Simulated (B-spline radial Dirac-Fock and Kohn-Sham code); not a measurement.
**Conversion-electron coefficients: Fr, 276 keV**

Z = 87 (francium), transition energy 276 keV. Calculated with a radial atomic solver, using a Dirac-Hartree-Slater potential of the neutral atom with a Latter tail (no hole, which puts coefficients of high multipoles low close above an edge), finite nucleus with surface currents. Subshells that would emit electrons below 1 keV are left out.

```
subshell  electron energy (keV)        E1        E2     E5      M4     M5
       K                 174.86    0.0334    0.0833   1.54    14.1   35.4
      L1                 257.36   0.00432    0.0140   2.39    7.90   31.4
      L2                 258.09   0.00106    0.0443   23.6    2.17   10.6
      L3                 260.97  0.000768    0.0201   6.64    7.61   55.4
      M1                 271.35  0.000987   0.00345  0.767    2.23   9.45
      M2                 271.67  0.000266    0.0117   6.99   0.635   3.21
      M3                 272.34  0.000201   0.00559   1.95    2.38   18.3
      M4                 272.86  5.60e-06  7.22e-05  0.559  0.0564  0.554
      M5                 273.00  6.29e-06  4.00e-05  0.272  0.0482  0.822
   total                           0.0415     0.190   48.4    39.0    177
```

Q: For a pure M4 transition, what fraction of decays emits a photon?

A: 1/(1 + α) = 0.0250 with the total α = 39.0; the total includes the outer subshells that are not listed.
